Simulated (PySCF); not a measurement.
C2H6O2. Atoms are numbered in the order given.

```xyz
10

O      1.3353    -0.5231    -0.0194
C      0.6145     0.6581    -0.2879
C     -0.8342     0.2474    -0.4290
O     -1.2816    -0.3992     0.7251
H      2.2080    -0.2917     0.3097
H      0.7028     1.3804     0.5463
H      0.9638     1.1578    -1.2131
H     -1.4615     1.1381    -0.5934
H     -0.9329    -0.3957    -1.3284
H     -0.5920    -1.0431     0.9347
```

Geometry: PBE0-D3(BJ)/def2-SVP. The values are those of a single conformer.

Level of theory: PBE/def2-TZVP run with PySCF.

ESP charges are fitted to the potential on shells at 1.4 to 2.0 van der Waals radii. Atomic charges (e):

| atom | Löwdin | Mulliken | meta-Löwdin | IAO | ESP fit |
|---|---|---|---|---|---|
| O1 | -0.02 | -0.43 | -0.53 | -0.55 | -0.58 |
| C2 | -0.39 | -0.10 | -0.02 | -0.08 | 0.03 |
| C3 | -0.39 | 0.00 | 0.00 | -0.06 | 0.22 |
| O4 | -0.01 | -0.42 | -0.52 | -0.55 | -0.58 |
| H5 | 0.17 | 0.30 | 0.34 | 0.36 | 0.40 |
| H6 | 0.12 | 0.09 | 0.09 | 0.12 | 0.04 |
| H7 | 0.12 | 0.08 | 0.10 | 0.12 | 0.03 |
| H8 | 0.13 | 0.09 | 0.12 | 0.15 | 0.04 |
| H9 | 0.12 | 0.08 | 0.09 | 0.12 | 0.02 |
| H10 | 0.17 | 0.30 | 0.34 | 0.35 | 0.39 |

Computed Mayer and Wiberg (Löwdin basis) orders of the bonds:
```json
[
 {"bond": "O1–C2", "Mayer": "1.06", "Wiberg": "1.59"},
 {"bond": "C2–C3", "Mayer": "1.01", "Wiberg": "1.28"},
 {"bond": "C3–O4", "Mayer": "1.06", "Wiberg": "1.64"},
 {"bond": "O1–H5", "Mayer": "0.90", "Wiberg": "1.03"},
 {"bond": "C2–H6", "Mayer": "0.95", "Wiberg": "0.88"},
 {"bond": "C2–H7", "Mayer": "0.94", "Wiberg": "0.88"},
 {"bond": "C3–H8", "Mayer": "0.94", "Wiberg": "0.87"},
 {"bond": "C3–H9", "Mayer": "0.94", "Wiberg": "0.87"},
 {"bond": "O4–H10", "Mayer": "0.88", "Wiberg": "1.00"}
]
```
